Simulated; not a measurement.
The numbers below are computed, except where a source is named.
Bi, 83 electrons, occupied as [Xe] 4f14 5d9.75 6s2 6p3.25 (fractional occupations, a model configuration).

Level of theory: Dirac Kohn-Sham, PBE, spin-unpolarised, spherical densities, finite nucleus; open shells fill j = l - 1/2 first; Fermi nuclear charge, rms radius 5.5211 fm (a radial shooting solver on a logarithmic mesh with Libxc functionals).

Energy parts (hartree):
part                       energy
total                 -21574.7407
kinetic                25199.7741
electron-nucleus      -54671.8571
Hartree                 8295.8079
exchange-correlation    -398.4656

Orbitals (lengths in bohr, moments of r in powers of bohr; <r^-3> diverges for s and p1/2; r(max) is where P^2 peaks):
1s1/2: occ. 2; eigenvalue (hartree) -3324.046; r(max) 0.009661; <r> 0.01580
2s1/2: occ. 2; eigenvalue (hartree) -596.7732; r(max) 0.05643; <r> 0.06579
2p1/2: occ. 2; eigenvalue (hartree) -573.6476; r(max) 0.04119; <r> 0.05388
2p3/2: occ. 4; eigenvalue (hartree) -488.4116; r(max) 0.04902; <r^-3> 24410; <r> 0.06293
3s1/2: occ. 2; eigenvalue (hartree) -144.0557; r(max) 0.1588; <r> 0.1710
3p1/2: occ. 2; eigenvalue (hartree) -133.5418; r(max) 0.1478; <r> 0.1615
3p3/2: occ. 4; eigenvalue (hartree) -114.4577; r(max) 0.1636; <r^-3> 5794; <r> 0.1780
3d3/2: occ. 4; eigenvalue (hartree) -97.12851; r(max) 0.1269; <r^-3> 1019; <r> 0.1545
3d5/2: occ. 6; eigenvalue (hartree) -93.08196; r(max) 0.1312; <r^-3> 826.9; <r> 0.1595
4s1/2: occ. 2; eigenvalue (hartree) -33.07926; r(max) 0.3564; <r> 0.3770
4p1/2: occ. 2; eigenvalue (hartree) -28.49497; r(max) 0.3537; <r> 0.3777
4p3/2: occ. 4; eigenvalue (hartree) -23.79205; r(max) 0.3855; <r^-3> 1435; <r> 0.4124
4d3/2: occ. 4; eigenvalue (hartree) -16.31144; r(max) 0.3763; <r^-3> 229.8; <r> 0.4161
4d5/2: occ. 6; eigenvalue (hartree) -15.43349; r(max) 0.3859; <r^-3> 182.1; <r> 0.4271
4f5/2: occ. 6; eigenvalue (hartree) -5.72673; r(max) 0.3399; <r^-3> 40.65; <r> 0.4380
4f7/2: occ. 8; eigenvalue (hartree) -5.52494; r(max) 0.3444; <r^-3> 38.47; <r> 0.4441
5s1/2: occ. 2; eigenvalue (hartree) -5.79705; r(max) 0.7718; <r> 0.8315
5p1/2: occ. 2; eigenvalue (hartree) -4.20521; r(max) 0.8070; <r> 0.8848
5p3/2: occ. 4; eigenvalue (hartree) -3.29766; r(max) 0.8829; <r^-3> 273.1; <r> 0.9739
5d3/2: occ. 4; eigenvalue (hartree) -1.07182; r(max) 1.015; <r^-3> 29.87; <r> 1.206
5d5/2: occ. 5.75; eigenvalue (hartree) -0.96069; r(max) 1.045; <r^-3> 23.03; <r> 1.250
6s1/2: occ. 2; eigenvalue (hartree) -0.52861; r(max) 1.868; <r> 2.169
6p1/2: occ. 2; eigenvalue (hartree) -0.21769; r(max) 2.222; <r> 2.738
6p3/2: occ. 1.25; eigenvalue (hartree) -0.14611; r(max) 2.545; <r^-3> 19.78; <r> 3.194

The highest occupied level is 6p3/2 at -3.976 eV. Summed over all electrons, <r^2> = 74.94 bohr^2, which gives a Langevin (diamagnetic) susceptibility term of -59.4 x 10^-6 cm^3/mol. The electron density at the nucleus is 2.969e+06 e/bohr^3.

The run behind this took 0.23 s of wall time on one thread (processor not recorded).
